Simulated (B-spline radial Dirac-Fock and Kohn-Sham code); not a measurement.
Elastic and transport cross sections of moscovium for electrons

Model: relativistic (Dirac) partial waves in the static field of the Dirac-Fock atom with Furness-McCarthy exchange, without polarisation or absorption potentials. Program: a radial B-spline solver. σ_tr1 and σ_tr2 weight the cross section with 1 − P₁ and 1 − P₂ of cos θ; "backward" is the share scattered beyond 90°.

```tsv
energy (eV)	σ (a₀²)	σ_tr1 (a₀²)	σ_tr2 (a₀²)	σ/σ_tr1	backward (%)
8680	4.78	0.302	0.423	15.8	2.1
10000	4.45	0.251	0.362	17.8	1.8
10200	4.40	0.244	0.354	18.0	1.7
11400	4.15	0.210	0.313	19.8	1.5
12800	3.91	0.179	0.274	21.8	1.3
13600	3.78	0.165	0.255	22.9	1.2
15500	3.53	0.138	0.218	25.6	1.1
17300	?	?	?	?	?
17700	3.29	0.115	0.186	28.7	0.91
20000	3.07	0.0966	0.160	31.8	0.81
23500	2.81	0.0770	0.130	36.5	0.69
24900	2.72	0.0709	0.121	38.4	0.65
25400	2.69	0.0690	0.118	39.0	0.64
```

Question: Fill in the row for 17.3 keV.

Answer: σ = 3.33 a₀², σ_tr1 = 0.118 a₀², σ_tr2 = 0.191 a₀², σ/σ_tr1 = 28.1, backward 0.94 %. The ratio σ/σ_tr1 is roughly the number of elastic collisions that randomise the direction.

Values without a named source are computed, but for edge energies of neutral atoms, which are taken from tables.
